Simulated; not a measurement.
The numbers below are computed, except where a source is named.
Spin polarisation of the 5f2 shell in Pa2+. Start: [Rn] 5f(up 1, down 1) 6d(up 0.5, down 0.5); electrons of 5f are moved from spin down to spin up, other shells keep equal spins. Level of theory: scalar-relativistic Kohn-Sham, r2SCAN, spin-polarised, spherical densities, finite nucleus; meta-GGA in the generalised Kohn-Sham scheme; Fermi nuclear charge, rms radius of each element as measured or else 0.836 A^(1/3) + 0.57 fm (a radial shooting solver on a logarithmic mesh with Libxc functionals).

moment (Bohr magnetons)	E - E(0) (eV)	e(5f up) (eV)	e(5f down) (eV)	6d down minus up (eV)
0	0.000	-14.590	-14.590	0.000
0.5	-0.045	-14.765	-14.402	0.156
1	-0.182	-14.929	-14.201	0.312
1.5	-0.410	-15.080	-13.988	0.471
2	-0.729	-15.220	-13.762	0.633

At moment 2 the spin-polarisation energy is -0.729 eV and the 5f exchange splitting 1.458 eV, that is 0.729 eV per Bohr magneton; E = -I m^2/4 would give I = 0.729 eV.

Time and hardware: 5 timed runs behind this needed 0.41 to 0.42 s of wall time each (median 0.41 s), on one thread (processor not recorded).
